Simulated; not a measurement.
Consider the ligand exchange at the Si–C bond: `C#C[SiH2]C[SiH3]` + `BO` → `BO[SiH2]C#C` + `C[SiH3]`.

Isolated molecules relaxed with PBE0-D4/def2-TZVP; ΔE leaves out vibrations. CBS: MP2 limit from def2 TZ/QZ plus the TZ coupled-cluster correction, frozen cores. This one scheme is used for every species. Functionals use def2-TZVPP. B3LYP here is the variant with VWN-RPA as its local correlation; programs differ in this. One conformer a species, not always the lowest.

```tsv
level	ΔE (kJ/mol)
PBE-D4	-66.1
B3LYP-D4	-82.3
HF/def2-TZVPP	-102.7
HF/CBS(def2)	-104.5
```

Task: What does CCSD(T)/CBS give? (Estimate.)

Result: The calculation gave: -79.1 kJ/mol. The listed levels differ from it by 13.0, -3.2, -23.6, -25.4 kJ/mol.

Largest T1 diagnostic among the species: 0.014.

The D4 term adds +4.9 kJ/mol with B3LYP and +2.8 kJ/mol with PBE0; it sums over pairs of atoms, weighted by their polarisabilities, and B3LYP, whose exchange is more repulsive, gets the larger term. From PBE to PBE0 (25 % exact exchange), in def2-TZVPP and without D4, ΔE moves by −3.6 kJ/mol. In def2-TZVPP, CCSD(T) changes the Hartree–Fock value by +24.1 kJ/mol (the triples alone add +3.4 kJ/mol) and MP2 changes it by +24.2 kJ/mol.

CCSD(T)/CBS has its own doubt, a few kJ/mol and more with outer-core shells, so smaller differences from it don't rank the levels.

Wall-clock times of runs on species here (5 to 13 atoms): PBE-D4/def2-TZVPP single point (4 runs), 0.75 to 3.1 s each; CCSD(T)/def2-TZVPP single point (4 runs), 2.5 s to 4 min each. They ran on 2 to 4 threads of various Arm Neoverse and Intel Xeon processors (where recorded). Some hosts were shared, so the times are rough. The program was a development build.
